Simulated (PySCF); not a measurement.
**A series of trigonal planar complexes of V(III)**

All values are computed with PySCF: state-averaged CASSCF of the d shell with SC-NEVPT2, spin-free X2C, triple-zeta basis on the metal and double-zeta on the ligands, mean-field spin-orbit coupling; DFT geometries.

```json
{"complex": "V(OH)3", "point group": "C1", "M–L / Å": "1.78–1.80", "L–M–L / °": "115–125", "solvent": "none"}
{"complex": "V(NH2)3", "point group": "Cs", "M–L / Å": "1.86", "L–M–L / °": "116–122", "solvent": "none"}
{"complex": "V(CH3)3", "point group": "Cs", "M–L / Å": "2.04", "L–M–L / °": "117–121", "solvent": "none"}
{"complex": "V(SH)3", "point group": "C1", "M–L / Å": "2.23", "L–M–L / °": "114–120", "solvent": "none"}
```

Problem. Rank by the spin-orbit constant ζ, lowest first.
A. V(NH2)3
B. V(OH)3
C. V(CH3)3
D. V(SH)3

Solution. C (158 cm⁻¹), D (160 cm⁻¹), A (167 cm⁻¹), B (172 cm⁻¹).

Problem. What are the ground states and moments?

Solution. 
```tsv
complex	shell	ground state (NEVPT2)	total orbital splitting (CASSCF fit) / cm⁻¹	μeff(300 K) / μB
V(OH)3	d2	a 2S+1 = 3 state (77 % 3F)	21197	2.80
V(NH2)3	d2	3A''	21371	2.81
V(CH3)3	d2	3A''	17463	2.75
V(SH)3	d2	a 2S+1 = 3 state (84 % 3F)	15312	2.80
```

In V(CH3)3 the metal orbitals mix much with the ligands', for which an active space of the metal shell alone is small.

Cost: 4 timed runs behind this (inputs of 7 to 13 atoms) took 4.3 to 7.5 s of wall time each, on one thread of Arm Neoverse V1 or Arm Neoverse V2. The hosts were shared with other jobs.
